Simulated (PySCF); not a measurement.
(Cl2In-mu-NCS)2, C₂Cl₄In₂N₂S₂.
Bonds: In1–Cl2, In1–Cl3, In1–N4, In1–N10, N4–C5, N4–In7, C5–S6, In7–Cl8, In7–Cl9, In7–N10, N10–C11, C11–S12.

The calculation used PBE0-D3(BJ)/def2-SVP geometry optimisation, gas phase, def2 core potentials past Kr (PySCF 2.14.0).

(1) List the bond lengths, angles and torsions at this level.

## Answers

(1) 
```
                    bond  length (Å)
In1–Cl2 and 3 like bonds       2.319
 In1–N4 and 3 like bonds       2.210
          N4–C5, N10–C11       1.221
          C5–S6, C11–S12       1.558
```

Bonds in one row agree within 0.01 Å and their mean is given. A selection of angles:
```
      angle  degrees
Cl2–In1–Cl3    127.2
 Cl2–In1–N4    112.7
Cl2–In1–N10    109.7
 Cl3–In1–N4    108.3
 N4–In1–N10     80.6
  In1–N4–C5    130.9
 In1–N4–In7     98.6
  C5–N4–In7    130.5
   N4–C5–S6    179.9
 N4–In7–Cl8    111.5
```

Torsions: Cl2–In1–N4–C5 -65° (synclinal); Cl2–In1–N10–In7 -119° (anticlinal); In1–N4–In7–Cl8 -116° (anticlinal); N4–In7–N10–In1 8° (synperiplanar).

All 4 Cl–In bonds measure 2.318 to 2.321 Å. In1 (indium bonded to 2 Cl and 2 N) has angles from 80.6° to 127.2°. N4 (nitrogen bonded to C and 2 In) is planar (angles 130.9°, 130.5° and 98.6°, sum 360.0°, 0.01 Å off the plane of its three neighbours).

Point group: near C2v, missed by 0.21 Å at most; the miss may be what the optimiser left on a soft mode (Cs holds within 0.08 Å). No frequency check. The numbers are those of one conformer.

Time and hardware: the PBE0-D3(BJ)/def2-SVP geometry optimisation behind this (12 atoms in its input) needed 21 min (wall time) on one thread of Arm Neoverse V1, with a peak memory of 1.5 GiB. The host was shared with other jobs, which can slow a run.
